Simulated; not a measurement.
Task: Coulomb parameter of the 5d shell of the tungsten ion W2+ in the model configuration [Xe] 4f14 5d3 6s1, as a second difference U = [E(n + 1) + E(n - 1) - 2 E(n)] / (1)^2 with all orbitals relaxed. "Bare": the charge of the atom changes with n. "Screened": the 6s shell takes up the change at fixed total charge, which measures U(5d,5d) + U(6s,6s) - 2 U(5d,6s). All-electron calculation, Dirac Kohn-Sham, PBE, spin-unpolarised, spherical densities, point nucleus; open shells are shared between the two j in proportion to 2j + 1. Program: a radial shooting solver on a logarithmic mesh with Libxc functionals. Estimate both.

Result: U(bare) = 10.904 eV, U(screened by 6s) = 0.898 eV.

Run times: 5 timed runs behind this took 0.21 s of wall time each, on one thread (processor not recorded).
